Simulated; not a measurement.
Someone proposes this structure and relaxes it. Au2Cl2, start arrangement: cis-bent.

```xyz
4

Au    -1.0353     0.0000    -1.3600
Au    -1.0353     0.0000     1.3600
Cl     1.0353     0.0000    -2.5500
Cl     1.0353     0.0000     2.5500
```
Charge 0, spin multiplicity 1.

Method: PBE0-D3(BJ)/def2-TZVP with def2 ECPs, restricted.

After 6 energy evaluations the energy has fallen by 6.49 kcal/mol and the network of the start is kept, and the end is a cis-bent chain Cl–Au–Au–Cl. The end point (C2v): saddle of order 2, 47i, 44i cm⁻¹. The lowest imaginary mode moves mainly Cl4, Cl3. The symmetry of the start probably held the run here.
Displaced along the imaginary mode, the structure relaxes by a further 31.0 kcal/mol and now the atoms rearrange to a network that is planar, 4 bonds (1 Au with 2 neighbours, 1 Au with 3 neighbours, 1 Cl with 1 neighbour, 1 Cl with 2 neighbours). Newly counted as bonds: Au2–Cl3 (4.26 → 2.35 Å). The end point (Cs): minimum.

Final geometry:
```xyz
4

Au    -1.5631     0.0000    -1.2050
Au     0.5281     0.0000     0.5466
Cl     0.7455     0.0000    -1.7905
Cl     0.2895     0.0000     2.7716
```

Spin–orbit coupling is left out, which matters for heavy atoms. Bonds are judged by distance (1.2 times the sum of covalent radii, 1.32 for bridging hydrogen, 1.5 where pieces are held stiffly; atoms across a flat four-ring of two O, N, S or halogen bridges, and doubly bridged s-block atoms, are not joined).
